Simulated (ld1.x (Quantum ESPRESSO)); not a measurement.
**Scattering properties, TM potential for radon (Rn)**

Rn, norm-conserving Troullier–Martins (Kleinman–Bylander form), made with ld1.x (Quantum ESPRESSO) 7.5 (PBE, fully relativistic). Core [Xe] 4f14, reference 5d10 6s2 6p6. Waves: 6s (bound): rc 1.75 bohr; 5d (bound): rc 1.30 bohr; 6p (bound): rc 1.75 bohr. Local part: the p channel. Core correction: Bessel-smoothed model core inside 1.25 bohr.

Open shells are filled in proportion to 2j + 1 (rel_dist='average').

The phase is arctan(r·u′/u) with u = r·R(r), unwrapped; energies in Ry, scanned from -5 to 5 Ry. A pole is an energy at which the radial function vanishes at the test radius. The pseudo phase is shifted by a multiple of π to meet the all-electron one at the reference energy, and phase errors are pseudo minus all-electron; the curves can meet again beyond the range given. Levels narrower than the energy grid can be missing from the lists of poles.

Task: For each channel, where are the poles, and over which energies does the pseudopotential scatter like the atom?

Result:

| channel | radius (bohr) | reference energy (Ry) | poles, all-electron | poles, pseudo | unbroken range about the reference energy with phases within 0.05 rad | phase error 1 Ry above the reference energy (rad) |
| --- | --- | --- | --- | --- | --- | --- |
| s | 1.90 | -1.60 | 2.48 | -0.77, 3.50 | below -1.0 | -2.855 |
| p1/2 | 1.90 | -0.76 | 4.53 | 4.00 | not even at the reference energy | +0.545 |
| p3/2 | 1.90 | -0.50 | none | 4.00 | not even at the reference energy | -0.296 |
| d3/2 | 1.90 | -3.57 | -3.11 | -3.09 | -3.9 to -0.5 | +0.014 |
| d5/2 | 1.90 | -3.25 | -2.71 | -2.68 | -3.6 to -0.1 | +0.013 |

Note: ghost state, extra bound levels that the all-electron valence spectrum of the same l lacks: s at -9.8 eV. A true bound ghost makes a file unfit for plane-wave use. The potential misses its own reference levels by up to 2.7 eV, so it is not fit for use.

Phases in the p1/2 channel:

```json
{"E (Ry)": "-5.00", "all-electron": "1.270", "pseudo": "1.282"}
{"E (Ry)": "-4.48", "all-electron": "1.243", "pseudo": "1.260"}
{"E (Ry)": "-3.96", "all-electron": "1.207", "pseudo": "1.232"}
{"E (Ry)": "-3.44", "all-electron": "1.161", "pseudo": "1.198"}
{"E (Ry)": "-2.92", "all-electron": "1.095", "pseudo": "1.153"}
{"E (Ry)": "-2.40", "all-electron": "0.998", "pseudo": "1.092"}
{"E (Ry)": "-1.88", "all-electron": "0.842", "pseudo": "1.004"}
{"E (Ry)": "-1.36", "all-electron": "0.570", "pseudo": "0.866"}
{"E (Ry)": "-0.84", "all-electron": "0.094", "pseudo": "0.633"}
{"E (Ry)": "-0.32", "all-electron": "-0.492", "pseudo": "0.227"}
{"E (Ry)": "0.20", "all-electron": "-0.908", "pseudo": "-0.343"}
{"E (Ry)": "0.72", "all-electron": "-1.142", "pseudo": "-0.817"}
{"E (Ry)": "1.24", "all-electron": "-1.279", "pseudo": "-1.099"}
{"E (Ry)": "1.76", "all-electron": "-1.367", "pseudo": "-1.264"}
{"E (Ry)": "2.28", "all-electron": "-1.428", "pseudo": "-1.371"}
{"E (Ry)": "2.80", "all-electron": "-1.473", "pseudo": "-1.446"}
{"E (Ry)": "3.32", "all-electron": "-1.509", "pseudo": "-1.506"}
{"E (Ry)": "3.84", "all-electron": "-1.538", "pseudo": "-1.556"}
{"E (Ry)": "4.36", "all-electron": "-1.563", "pseudo": "-1.603"}
{"E (Ry)": "4.88", "all-electron": "-1.585", "pseudo": "-1.652"}
```

Cost: the run behind this took 2.2 s of wall time on one thread (processor not recorded).
